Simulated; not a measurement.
Values are calculated unless marked as measured or tabulated.
Tl+, configuration [Hg]. Code: a radial shooting solver on a logarithmic mesh with Libxc functionals. Model: scalar-relativistic Kohn-Sham, PW91, spin-polarised, spherical densities, finite nucleus; Fermi nuclear charge, rms radius 5.4759 fm.

Unscreened Slater integrals over Kohn-Sham orbitals (cm^-1). They are taken over the spin-up orbitals. Empty in this configuration: 6p.

F0(6s,6s): 82947
F0(6s,5d): 98627
G2(6s,5d): 22043
F0(6s,5p): 103310
G1(6s,5p): 7378.6
F0(6s,4f): 109240
G3(6s,4f): 2814.9
F0(6s,6p): 68716
G1(6s,6p): 40423
F0(5d,5d): 143820
F2(5d,5d): 74265
F4(5d,5d): 49182
F0(5d,5p): 163750
F2(5d,5p): 81150
G1(5d,5p): 97972
G3(5d,5p): 60708
F0(5d,4f): 187130
F2(5d,4f): 43674
F4(5d,4f): 20266
G1(5d,4f): 13329
G3(5d,4f): 12985
G5(5d,4f): 10517
F0(5d,6p): 75695
F2(5d,6p): 22193
G1(5d,6p): 9557.4
G3(5d,6p): 7621.4
F0(5p,5p): 195930
F2(5p,5p): 105570
F0(5p,4f): 241990
F2(5p,4f): 74620
G2(5p,4f): 26820
G4(5p,4f): 23149
F0(5p,6p): 77747
F2(5p,6p): 15499
G0(5p,6p): 2483.3
G2(5p,6p): 3315.0
F0(4f,4f): 428470
F2(4f,4f): 214630
F4(4f,4f): 137090
F6(4f,4f): 99354
F0(4f,6p): 80551
F2(4f,6p): 6569.9
G2(4f,6p): 1412.2
G4(4f,6p): 1319.7
F0(6p,6p): 60531
F2(6p,6p): 32309

Time and hardware: the calculation behind this took 0.42 s on one thread (processor not recorded).
